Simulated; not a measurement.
All-electron atom: the einsteinium ion Es3+ in [Rn] 5f10.

Method: Dirac Kohn-Sham, exchange-only LDA, spin-unpolarised, spherical densities, finite nucleus; open shells fill j = l - 1/2 first; Fermi nuclear charge, rms radius 5.85 fm (estimated from 0.836 A^(1/3) + 0.57 fm); computed with a radial shooting solver on a logarithmic mesh with Libxc functionals.

Energy parts (eV):
part                   energy
total              -923581.24
kinetic            1180169.94
electron-nucleus  -2427795.63
Hartree             338242.66
exchange            -14198.21

Orbitals (lengths in bohr, moments of r in powers of bohr):
| orbital | occ. | eigenvalue (eV) | <r^2> | <1/r> | small-component weight |
|---|---|---|---|---|---|
| 1s1/2 | 2 | -138514.3 | 0.0002118 | 140.4 | 1.51e-01 |
| 2s1/2 | 2 | -26642.49 | 0.003079 | 36.15 | 3.62e-02 |
| 2p1/2 | 2 | -25803.54 | 0.002078 | 36.22 | 3.65e-02 |
| 2p3/2 | 4 | -20260.54 | 0.003234 | 24.82 | 2.98e-02 |
| 3s1/2 | 2 | -6899.056 | 0.01999 | 13.03 | 1.26e-02 |
| 3p1/2 | 2 | -6505.617 | 0.01778 | 12.97 | 1.26e-02 |
| 3p3/2 | 4 | -5204.265 | 0.02381 | 9.936 | 1.06e-02 |
| 3d3/2 | 4 | -4579.699 | 0.01769 | 9.843 | 1.05e-02 |
| 3d5/2 | 6 | -4327.486 | 0.01927 | 9.282 | 1.00e-02 |
| 4s1/2 | 2 | -1849.010 | 0.09131 | 5.596 | 4.69e-03 |
| 4p1/2 | 2 | -1665.816 | 0.09005 | 5.494 | 4.60e-03 |
| 4p3/2 | 4 | -1313.936 | 0.1160 | 4.451 | 3.84e-03 |
| 4d3/2 | 4 | -1022.814 | 0.1132 | 4.281 | 3.62e-03 |
| 4d5/2 | 6 | -959.9735 | 0.1211 | 4.082 | 3.45e-03 |
| 4f5/2 | 6 | -575.9890 | 0.1101 | 3.843 | 3.11e-03 |
| 4f7/2 | 8 | -558.6449 | 0.1138 | 3.768 | 3.03e-03 |
| 5s1/2 | 2 | -444.6142 | 0.3742 | 2.541 | 1.63e-03 |
| 5p1/2 | 2 | -369.0650 | 0.3989 | 2.432 | 1.53e-03 |
| 5p3/2 | 4 | -278.1370 | 0.5150 | 2.032 | 1.24e-03 |
| 5d3/2 | 4 | -167.1428 | 0.6249 | 1.813 | 1.02e-03 |
| 5d5/2 | 6 | -153.6411 | 0.6729 | 1.733 | 9.58e-04 |
| 6s1/2 | 2 | -84.9648 | 1.794 | 1.064 | 3.99e-04 |
| 6p1/2 | 2 | -62.1871 | 2.208 | 0.9496 | 3.23e-04 |
| 6p3/2 | 4 | -47.4583 | 3.057 | 0.7817 | 2.31e-04 |
| 5f5/2 | 6 | -32.9937 | 1.425 | 1.226 | 5.15e-04 |
| 5f7/2 | 4 | -31.0960 | 1.518 | 1.191 | 4.89e-04 |
| 7s1/2 | 0 | -23.3013 | 9.856 | 0.4268 | 7.63e-05 |
| 6d3/2 | 0 | -23.0343 | 6.001 | 0.5486 | 1.12e-04 |
| 6d5/2 | 0 | -21.9543 | 6.531 | 0.5230 | 1.02e-04 |

The highest occupied level is 5f7/2 at -31.096 eV. The electron density at the nucleus is 1.115e+07 e/bohr^3. For comparison, the ionisation energy in NIST's Atomic Spectra Database is 38.8 eV (semi-empirical). In exact Kohn-Sham theory the highest level is minus the ionisation energy, but local and semilocal functionals leave it too shallow, through self-interaction and a potential that decays too fast; potentials with the right tail come closer. The density falls to 0.001 e/bohr^3 at r = 3.37 bohr.

Beside tabulated values, note that spin-unpolarised runs miss the spin-polarisation part of the exchange energy of open shells.

Time and hardware: the run behind this took 0.2 s of wall time on one thread (processor not recorded).
